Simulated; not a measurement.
Species: Rn4+. Configuration: [Hg] 6p2.

Method: Dirac Kohn-Sham, RPBE, spin-unpolarised, spherical densities, finite nucleus; open shells fill j = l - 1/2 first; Fermi nuclear charge, rms radius 5.6915 fm; computed with a radial shooting solver on a logarithmic mesh with Libxc functionals.

Energy parts (hartree):
total: -23609.1085
kinetic: 27968.3040
electron-nucleus: -60017.5967
Hartree: 8863.7327
exchange-correlation: -423.5484

Orbitals (lengths in bohr, moments of r in powers of bohr; r(90%) holds 90 % of the orbital's charge):
orbital,occ.,eigenvalue (hartree),r(90%),<r^2>,<r^4>,<1/r>,small-component weight
1s1/2,2,-3616.183,0.0277,0.0003154,2.787e-07,109.2,1.09e-01
2s1/2,2,-659.1998,0.0985,0.004698,0.00003908,27.24,2.53e-02
2p1/2,2,-634.6067,0.0857,0.003278,0.00002275,27.20,2.55e-02
2p3/2,4,-533.5360,0.0982,0.004452,0.00003892,21.08,2.21e-02
3s1/2,2,-162.8308,0.240,0.03038,0.001400,9.968,8.60e-03
3p1/2,2,-151.5998,0.231,0.02747,0.001201,9.882,8.56e-03
3p3/2,4,-128.7399,0.255,0.03371,0.001780,8.274,7.57e-03
3d3/2,4,-110.3972,0.229,0.02553,0.001149,8.175,7.46e-03
3d5/2,6,-105.6106,0.236,0.02721,0.001290,7.830,7.20e-03
4s1/2,2,-40.00700,0.511,0.1436,0.02966,4.253,3.03e-03
4p1/2,2,-35.04191,0.517,0.1446,0.03080,4.144,2.93e-03
4p3/2,4,-29.29639,0.566,0.1741,0.04449,3.590,2.55e-03
4d3/2,4,-21.23462,0.583,0.1776,0.04923,3.401,2.34e-03
4d5/2,6,-20.16384,0.599,0.1874,0.05474,3.280,2.25e-03
4f5/2,6,-9.64197,0.635,0.1936,0.07000,2.975,1.90e-03
4f7/2,8,-9.38311,0.643,0.1990,0.07394,2.929,1.86e-03
5s1/2,2,-8.93016,1.09,0.6627,0.6230,1.821,8.82e-04
5p1/2,2,-7.12939,1.16,0.7397,0.7932,1.705,7.93e-04
5p3/2,4,-5.92790,1.28,0.8991,1.174,1.503,6.70e-04
5d3/2,4,-3.33566,1.54,1.255,2.454,1.256,4.87e-04
5d5/2,6,-3.17105,1.59,1.334,2.776,1.213,4.61e-04
6s1/2,2,-2.23707,2.48,3.410,16.51,0.7478,1.97e-04
6p1/2,2,-1.75602,2.80,4.300,26.67,0.6602,1.57e-04
6p3/2,0,-1.56405,3.08,5.194,38.63,0.5925,1.32e-04
6d3/2,0,-0.98083,4.08,9.083,118.7,0.4436,7.86e-05
6d5/2,0,-0.95985,4.17,9.485,128.9,0.4336,7.61e-05
7s1/2,0,-0.93340,4.93,13.96,262.9,0.3634,6.06e-05
5f5/2,0,-0.88360,3.38,5.357,52.84,0.6119,1.24e-04
5f7/2,0,-0.87466,3.43,5.516,55.68,0.6010,1.20e-04
7p1/2,0,-0.77797,5.51,17.32,408.4,0.3295,5.26e-05

The highest occupied level is 6p1/2 at -47.784 eV. Summed over all electrons, <r^2> = 41.26 bohr^2, which gives a Langevin (diamagnetic) susceptibility term of -32.7 x 10^-6 cm^3/mol.

Run on one thread of a shared host, so times are rough (Arm Neoverse N1): 0.26 s of CPU time, 0.26 s wall, 15 iterations on 2266 mesh points.
